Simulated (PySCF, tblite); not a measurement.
Isomers of C7H17P. Method: GFN2-xTB as coded in tblite; computed harmonic values from a numerical Hessian at the method's own geometry, unscaled. The method is semi-empirical: single wavenumbers can be off by several per cent or more. Modes of hydrogen on phosphorus can be 10 to 20 % off. One conformer each.

Electronic energies: PBE0/pcSseg-1 single points on the GFN2-xTB geometries (PySCF, gas phase).

```json
{"SMILES": "C=C[PH](C)(CC)CC", "electronic energy, lowest = 0 (kJ/mol)": "275.0"}
{"SMILES": "C=CP(C)(C)(C)CC", "electronic energy, lowest = 0 (kJ/mol)": "277.7"}
{"SMILES": "CC(C)P(C)C(C)C", "electronic energy, lowest = 0 (kJ/mol)": "6.6"}
{"SMILES": "C=[P@@](C)(CC)C(C)C", "electronic energy, lowest = 0 (kJ/mol)": "145.6"}
{"SMILES": "CCCCP(C)CC", "electronic energy, lowest = 0 (kJ/mol)": "0.0"}
{"SMILES": "CCCPC(C)(C)C", "electronic energy, lowest = 0 (kJ/mol)": "17.6"}
{"SMILES": "CCPCC(C)(C)C", "electronic energy, lowest = 0 (kJ/mol)": "13.9"}
{"SMILES": "C=P(C)(C)[C@H](C)CC", "electronic energy, lowest = 0 (kJ/mol)": "144.2"}
```

Q: How do GFN2-xTB zero-point energies change the relative energies?

A: 
```tsv
SMILES	ZPE (kJ/mol)	of it from modes above 1550 cm⁻¹	electronic (kJ/mol)	with ZPE, lowest = 0 (kJ/mol)	lowest mode (cm⁻¹)	rings
CCCCP(C)CC	586.9	304.0	0.0	0.0	42	0
CC(C)P(C)C(C)C	586.0	305.3	6.6	5.7	44	0
CCPCC(C)(C)C	584.0	300.6	13.9	11.0	51	0
CCCPC(C)(C)C	583.8	300.7	17.6	14.5	24	0
C=P(C)(C)[C@H](C)CC	573.1	304.5	144.2	130.5	37	0
C=[P@@](C)(CC)C(C)C	574.2	304.3	145.6	132.9	58	0
C=C[PH](C)(CC)CC	569.1	307.2	275.0	257.2	47	0
C=CP(C)(C)(C)CC	569.3	316.2	277.7	260.2	71	0
```

The zero-point energies span 17.8 kJ/mol, from `C=C[PH](C)(CC)CC` to `CCCCP(C)CC`. The order is unchanged.

Q: And how do the electronic energies of GFN2-xTB itself compare?

A: `CCCCP(C)CC` 16.0; `CC(C)P(C)C(C)C` 21.3; `CCPCC(C)(C)C` 0.0; `CCCPC(C)(C)C` 12.9; `C=P(C)(C)[C@H](C)CC` 158.3; `C=[P@@](C)(CC)C(C)C` 161.7; `C=C[PH](C)(CC)CC` 227.9; `C=CP(C)(C)(C)CC` 267.0 kJ/mol, lowest = 0. Against the energies above, taken from the same isomer `CCCCP(C)CC`, the largest difference is 63.1 kJ/mol.

Q: What do entropy and thermal enthalpy add at 298.15 K and 1 bar (rigid rotor, harmonic oscillator, one conformer each)?

A: 
```tsv
SMILES	point group	symmetry number	S (J/(mol K))	H − H(0) (kJ/mol)	ZPE + H − H(0) − TS (kJ/mol)
CCCCP(C)CC	C1	1	459.4	34.62	484.5
CC(C)P(C)C(C)C	C1	1	445.4	34.56	487.7
CCPCC(C)(C)C	C1	1	439.9	33.29	486.1
C=P(C)(C)[C@H](C)CC	C1	1	457.9	36.00	472.6
C=[P@@](C)(CC)C(C)C	C1	1	448.2	35.66	476.2
C=C[PH](C)(CC)CC	C1	1	451.8	35.06	469.4
C=CP(C)(C)(C)CC	C1	1	448.5	36.00	471.6
```

Not tabulated: `CCCPC(C)(C)C` (lowest mode only 24 cm⁻¹).

Wall times with 25 atoms in the input, where recorded: PBE0/pcSseg-1 NMR shielding in PySCF (8 runs), 45 s to 3 min each. They ran on one thread of Arm Neoverse N1 or Arm Neoverse V1 (where recorded). Some hosts were shared with other jobs, which can slow a run.
